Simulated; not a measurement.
Nudged elastic band run: BFH₄O₂

input.yaml

```yaml
crystal:
  periodic: [false, false, false]
  atoms:
    - { symbol: B, position_ang: [-0.16304, -0.686478, -0.119363] }
    - { symbol: O, position_ang: [0.016344, -0.381761, 1.190072] }
    - { symbol: H, position_ang: [-0.809157, -0.256149, 1.656119] }
    - { symbol: O, position_ang: [0.883108, -0.900063, -0.936636] }
    - { symbol: H, position_ang: [1.718183, -0.808148, -0.480285] }
    - { symbol: F, position_ang: [-1.387115, -0.780083, -0.619049] }
    - { symbol: H, position_ang: [0.249579, 2.937438, 1.379571] }
    - { symbol: H, position_ang: [0.302698, 2.204144, 1.350271] }
basis:
  gaussian: { orbitals: "6-31G*" }
hamiltonian:
  xc: { name: BHLYP }
  dispersion: d4
neb:
  order_check: false
  images: 7
  f_tol: 0.05
  max_iterations: 60
  final_atoms:
    - { symbol: B, position_ang: [0.06691795, 0.36325743, -0.46530056] }
    - { symbol: O, position_ang: [0.06584343, 0.15922825, 1.95217008] }
    - { symbol: H, position_ang: [-0.87180709, -0.03531693, 1.98309707] }
    - { symbol: O, position_ang: [1.25127141, -0.18949539, -0.77342821] }
    - { symbol: H, position_ang: [1.21459157, -1.14674505, -0.76836284] }
    - { symbol: F, position_ang: [-1.0337856, -0.39572792, -0.41072165] }
    - { symbol: H, position_ang: [-0.04044115, 1.54179592, -0.43292268] }
    - { symbol: H, position_ang: [0.15800948, 1.0319037, 2.33616879] }
  initial_path:
    images:
      - { positions_ang: [[-0.16304, -0.686478, -0.119363], [0.016344, -0.381761, 1.190072], [-0.809157, -0.256149, 1.656119], [0.883108, -0.900063, -0.936636], [1.718183, -0.808148, -0.480285], [-1.387115, -0.780083, -0.619049], [0.249579, 2.937438, 1.379571], [0.302698, 2.204144, 1.350271]] }
      - { positions_ang: [[-0.12397674, -0.52527935, -0.08442906], [0.01990337, -0.25423531, 1.33548956], [-0.82377888, -0.22451365, 1.78076691], [0.96207004, -0.69898728, -0.87962154], [1.66571709, -0.86977707, -0.55465141], [-1.33122042, -0.6147064, -0.61697013], [0.19987318, 2.55562086, 1.12225635], [0.24201234, 1.9607782, 1.31785934]] }
      - { positions_ang: [[-0.08491348, -0.3640807, -0.04949513], [0.02346275, -0.12670963, 1.48090711], [-0.83840075, -0.1928783, 1.90541482], [1.04103209, -0.49791155, -0.82260708], [1.61325118, -0.93140615, -0.62901783], [-1.27532584, -0.44932979, -0.61489127], [0.15016737, 2.17380373, 0.8649417], [0.18132668, 1.71741239, 1.28544768]] }
      - { positions_ang: [[-0.04585022, -0.20288205, -0.01456119], [0.02702212, 0.00081606, 1.62632467], [-0.85302263, -0.16124295, 2.03006273], [1.11999413, -0.29683583, -0.76559262], [1.56078527, -0.99303522, -0.70338424], [-1.21943126, -0.28395319, -0.6128124], [0.10046155, 1.79198659, 0.60762704], [0.12064103, 1.47404659, 1.25303602]] }
      - { positions_ang: [[-0.00678696, -0.0416834, 0.02037274], [0.0305815, 0.12834175, 1.77174222], [-0.8676445, -0.1296076, 2.15471064], [1.19895618, -0.09576011, -0.70857816], [1.50831936, -1.0546643, -0.77775065], [-1.16353668, -0.11857659, -0.61073354], [0.05075574, 1.41016946, 0.35031239], [0.05995537, 1.23068079, 1.22062436]] }
      - { positions_ang: [[0.01163927, 0.05955181, -0.10104558], [0.03939698, 0.13606337, 1.81684919], [-0.86868515, -0.10603494, 2.11180724], [1.21203498, -0.11919393, -0.72479067], [1.43488742, -1.07768449, -0.7754037], [-1.13109891, -0.18786442, -0.56073056], [0.02795651, 1.44307607, 0.15450362], [0.0844689, 1.18098652, 1.49951047]] }
      - { positions_ang: [[0.0300655, 0.16078702, -0.22246391], [0.04821246, 0.143785, 1.86195615], [-0.8697258, -0.08246227, 2.06890385], [1.22511379, -0.14262775, -0.74100318], [1.36145547, -1.10070467, -0.77305675], [-1.09866114, -0.25715226, -0.51072759], [0.00515729, 1.47598269, -0.04130515], [0.10898242, 1.13129225, 1.77839658]] }
      - { positions_ang: [[0.04849172, 0.26202222, -0.34388224], [0.05702795, 0.15150662, 1.90706312], [-0.87076644, -0.0588896, 2.02600046], [1.2381926, -0.16606157, -0.7572157], [1.28802352, -1.12372486, -0.77070979], [-1.06622337, -0.32644009, -0.46072462], [-0.01764193, 1.5088893, -0.23711391], [0.13349595, 1.08159797, 2.05728268]] }
      - { positions_ang: [[0.06691795, 0.36325743, -0.46530056], [0.06584343, 0.15922825, 1.95217008], [-0.87180709, -0.03531693, 1.98309707], [1.25127141, -0.18949539, -0.77342821], [1.21459157, -1.14674505, -0.76836284], [-1.0337856, -0.39572792, -0.41072165], [-0.04044115, 1.54179592, -0.43292268], [0.15800948, 1.0319037, 2.33616879]] }
```

Launched with:

```bash
$ dft run input.yaml --threads 1 --pin off --max-ram 2048MiB --backend cpu --events-out ev --progress --plain --runs-dir out
```

Output, in part (warnings, iteration lines, the closing report on the highest movable image, with atoms numbered from 0):

```
NEB end point (image 0): max|allowed force component| = 9.012e-3 eV/Å (the criterion of neb.relax_end_points is 1.000e-2)
NEB end point (image 8): max|allowed force component| = 1.345e-2 eV/Å (the criterion of neb.relax_end_points is 1.000e-2)
NEB iter   1: max|band force component| = 2.172e1 eV/Å  barrier→ = 4.2727 eV  barrier← = 3.1934 eV  Δτ_max = 0.2000 Å  (226 SCF iters)
NEB iter   2: max|band force component| = 3.066e0 eV/Å  barrier→ = 2.9762 eV  barrier← = 1.8969 eV  Δτ_max = 0.2000 Å  (202 SCF iters)
NEB iter   3: max|band force component| = 3.450e0 eV/Å  barrier→ = 2.7642 eV  barrier← = 1.6849 eV  Δτ_max = 0.1008 Å  (206 SCF iters)
NEB iter   4: max|band force component| = 2.470e0 eV/Å  barrier→ = 2.9679 eV  barrier← = 1.8886 eV  Δτ_max = 0.1005 Å  (197 SCF iters)
NEB iter   5: max|band force component| = 1.984e0 eV/Å  barrier→ = 3.0008 eV  barrier← = 1.9215 eV  Δτ_max = 0.0994 Å  (201 SCF iters)
NEB iter   6: max|band force component| = 1.677e0 eV/Å  barrier→ = 2.8815 eV  barrier← = 1.8022 eV  Δτ_max = 0.0502 Å  (197 SCF iters)
NEB iter   7: max|band force component| = 8.111e-1 eV/Å  barrier→ = 2.7647 eV  barrier← = 1.6854 eV  Δτ_max = 0.1010 Å  (196 SCF iters)
NEB iter   8: max|band force component| = 6.225e-1 eV/Å  barrier→ = 2.5907 eV  barrier← = 1.5114 eV  Δτ_max = 0.0535 Å  (206 SCF iters)
NEB iter   9: max|band force component| = 1.495e0 eV/Å  barrier→ = 2.5033 eV  barrier← = 1.4240 eV  CI = image 5  Δτ_max = 0.0998 Å  (192 SCF iters)
NEB iter  10: max|band force component| = 4.358e-1 eV/Å  barrier→ = 2.7227 eV  barrier← = 1.6434 eV  CI = image 5  Δτ_max = 0.0992 Å  (189 SCF iters)
NEB iter  11: max|band force component| = 4.830e-1 eV/Å  barrier→ = 2.7094 eV  barrier← = 1.6301 eV  CI = image 5  Δτ_max = 0.0499 Å  (189 SCF iters)
NEB iter  12: max|band force component| = 1.174e-1 eV/Å  barrier→ = 2.7016 eV  barrier← = 1.6223 eV  CI = image 5  Δτ_max = 0.0424 Å  (199 SCF iters)
NEB iter  13: max|band force component| = 1.214e-1 eV/Å  barrier→ = 2.7011 eV  barrier← = 1.6218 eV  CI = image 5  Δτ_max = 0.0104 Å  (178 SCF iters)
NEB iter  14: max|band force component| = 4.983e-2 eV/Å  barrier→ = 2.7009 eV  barrier← = 1.6216 eV  CI = image 5  Δτ_max = 0.0000 Å  (337 SCF iters)
Total energy: -7549.93929809 eV, -277.4551516723 hartree
Atom 0 at    -0.011546     0.212120     0.023062 Å, force    -0.024459    -0.025976    -0.003075 eV/Å
Atom 1 at     0.134245    -0.032824     1.561891 Å, force    -0.005707    -0.001928    -0.003629 eV/Å
Atom 2 at    -0.730205    -0.252314     1.924652 Å, force     0.007752     0.004069     0.003006 eV/Å
Atom 3 at     1.080734    -0.184538    -0.696858 Å, force     0.007694    -0.003848    -0.029767 eV/Å
Atom 4 at     1.455667    -0.999281    -0.364439 Å, force    -0.008478     0.002023     0.014070 eV/Å
Atom 5 at    -1.269841    -0.094258    -0.356672 Å, force     0.029672     0.006392     0.000001 eV/Å
Atom 6 at     0.048786     1.560519     0.195201 Å, force    -0.002472     0.014011     0.001655 eV/Å
Atom 7 at     0.102760     1.119475     1.133864 Å, force    -0.004002     0.005258     0.017739 eV/Å
Dipole moment:    -0.082663    -0.099283     0.547757 e Å
```

It converged. Neighbouring images differ by up to 1.8 eV, so the band resolves the path poorly. A vibrational analysis at the climbing image gives 2 clearly imaginary modes (1671i, 200i cm⁻¹): a point of higher order. A lower path may pass nearby, or the ends, which weren't checked, may share the extra mode. The orbitals stay closed-shell, which can raise the energy where a bond breaks towards radicals; this wasn't checked here.

Final band (atoms are numbered from 1 in the order of the input):

```csv
image,path coordinate (Å),energy (eV),B1–O2 (Å),H7–H8 (Å),B1–H7 (Å)
0,0.00,0.00,1.36,0.74,3.94
1,0.66,0.00,1.36,0.74,3.55
2,1.32,0.01,1.36,0.74,3.05
3,1.97,0.12,1.36,0.73,2.45
4,2.63,0.90,1.38,0.75,1.89
5,3.29,2.70,1.57,1.04,1.36
6,3.87,1.61,1.84,1.66,1.21
7,4.45,1.16,2.13,2.23,1.19
8,5.03,1.08,2.43,2.82,1.18
```

Run time: 3 min on 1 thread of Arm Neoverse V2, with other jobs on the host, peak memory 0.12 GiB.
